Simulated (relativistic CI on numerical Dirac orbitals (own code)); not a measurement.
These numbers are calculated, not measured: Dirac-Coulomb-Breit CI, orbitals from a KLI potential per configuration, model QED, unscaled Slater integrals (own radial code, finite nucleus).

The strongest absorption lines from the ground level of an ion, among the configurations computed and to levels below about 5480 eV (vacuum wavelength in Å, gf): 2.4477 (1.3), 2.4488 (0.83), 2.4496 (0.45), 4.6892 (1.2), 4.8014 (1.2), 13.543 (0.85), 13.595 (0.54), 13.604 (1.2).

Question: Which ion is it?
A. Sg84+
B. Sg86+
C. Es79+
D. Sg88+

Answer: B. Sg86+ has 20 electrons and the ground level 3s2 3p6 3d2 3F_2; the strongest line goes to 3s2 3p5 3d2 4s 3G°_3. The pattern of lines fixes the number of electrons, and along that sequence the line energies rise steadily with the charge (about as its square where n changes within one kind of shell, about linearly where n is kept but much faster in heavy ions where fine structure, which grows about as Z⁴, sets the gap, and irregularly where shells cross), which fixes Z. Configurations outside the model, such as inner-shell arrays, can give stronger lines. At this charge energies of transitions that change n are usually good to better than 1 %, and those within a shell (Δn = 0) to a few per cent.

LS names give the leading component of a level, which can be under half, so a name can repeat, a term be missing and a line seem to break the LS rules.

Time and hardware: the run behind this needed 0.72 s on one thread of Intel Xeon 6975P-C (Granite Rapids). The host was shared, so the time is rough.
